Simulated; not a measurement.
A set of 12 reactions (ligand exchange), with CCSD(T)/CBS values in kJ/mol:

| reaction | ΔE |
| --- | --- |
| `F[SiH](Cl)[NH][GeH3]` + H–F → `F[SiH](F)[NH][GeH3]` + HCl | -47.7 |
| `O[BH][GaH][GeH3]` + `NB(O)Cl` → `NB(Cl)[O][GeH3]` + `O[BH][GaH2]` | 27.8 |
| `[SiH3][O][Ge][Cl]` + `CC(C)(C)O` → `CC(C)(C)[O][Ge][Cl]` + `O[SiH3]` | 12.1 |
| `C[CH2][Al]([NH2])[NH2]` + CH₃OH → `C[O][Al]([NH2])[NH2]` + `CC` | -141.3 |
| `SC[SiH2]S` + H₂S → `S[SiH2]S` + CH₃SH | -54.8 |
| `C[SiH](O)I` + `N[SiH](O)F` → `C[Si@H](O)N[Si@@H](O)F` + HI | 17.8 |
| `[SiH3][O][Ge][Cl]` + HBr → `[Cl][Ge][Br]` + `O[SiH3]` | -20.6 |
| `BN[SiH2]Cl` + CH₃OH → `BN[SiH2]OC` + HCl | 1.4 |
| `[AlH2][S][SnH3]` + HCl → `[Cl][SnH3]` + `[AlH2][SH]` | -19.8 |
| `F[SiH2][SiH](Cl)Cl` + H₂Se → `F[SiH2][SeH]` + `Cl[SiH2]Cl` | -80.1 |
| `C[SiH2]CBr` + HBr → `BrC[SiH2]Br` + CH₄ | -104.2 |
| `[BH2][AlH][CH3]` + `CN[SiH2][SiH3]` → `BN(C)[SiH2][SiH3]` + `[CH3][AlH2]` | -184.4 |

Calculated with an electronic-structure code (gas phase, PBE0-D4/def2-TZVP geometries, no zero-point term in ΔE). CCSD(T)/CBS adds triple-zeta CCSD(T) − MP2 to the extrapolated MP2 energy (def2 sets, frozen cores). This one scheme is used for every species. Functionals use def2-TZVPP. B3LYP here is the variant with VWN-RPA as its local correlation; programs differ in this. def2 core potentials past Kr. For Br, Ga, Ge, I, Se, Sn outer-core shells are correlated without core-valence functions, which leaves a few kJ/mol of doubt a bond. Scalar relativity is left out up to krypton. One conformer a species, not always the lowest.

Task: Give the mean, mean absolute and largest difference (level minus CCSD(T)/CBS, kJ/mol) for: r2SCAN-D4, PBE0-D4, B3LYP-D4, B2PLYP, PBE, r2SCAN, PBE0, MP2/def2-TZVPP, CCSD/def2-TZVPP, CCSD(T)/def2-TZVPP, HF/def2-QZVPP, SCS-MP2/def2-QZVPP, HF/CBS(def2), MP2/CBS(def2). (An estimate is asked.)

Result: the program gave:
```tsv
level	mean	mean absolute	largest
r2SCAN-D4	-1.0	2.7	-5.6
PBE0-D4	2.7	5.3	-10.2
B3LYP-D4	-1.8	3.4	8.6
B2PLYP	-2.9	3.2	-8.4
PBE	3.7	8.0	15.1
r2SCAN	-1.0	3.4	-6.7
PBE0	2.4	6.8	-13.6
MP2/def2-TZVPP	-2.2	3.5	-11.4
CCSD/def2-TZVPP	-1.4	4.3	-9.8
CCSD(T)/def2-TZVPP	-0.9	3.4	-9.7
HF/def2-QZVPP	-7.4	12.2	-24.0
SCS-MP2/def2-QZVPP	-2.9	3.8	-11.5
HF/CBS(def2)	-7.5	12.3	-24.4
MP2/CBS(def2)	-1.2	4.7	-9.5
```

The largest T1 diagnostic in the set is 0.014, for `O[BH][GaH2]` (customary mark 0.02).

CCSD(T)/CBS is a level of theory with its own doubt, and the functionals carry their triple-zeta basis error, so these figures describe this set and don't rank the functionals.

Wall times of runs on species here (2 to 16 atoms): PBE0-D4/def2-TZVPP single point (42 runs), 0.15 to 13 s each on 2 to 4 threads, plus one NVIDIA H100 GPU for 2 of the runs; r2SCAN-D4/def2-TZVPP single point (42 runs), 0.45 to 8 s each on 2 to 4 threads, plus one NVIDIA H100 GPU for 2 of the runs; MP2/def2-QZVPP single point (29 runs), 4.3 to 54 s each on 2 to 4 threads, plus one NVIDIA H100 GPU for 2 of the runs; PBE0-D4/def2-TZVP vibrational analysis (35 runs), 1.2 s to 4.5 min each on 2 to 4 threads, plus one NVIDIA H100 GPU for one of the runs. They ran on various AMD EPYC, Arm Neoverse and Intel Xeon processors (where recorded). Some hosts and some GPUs were shared, so the times are rough. The program was a development build.
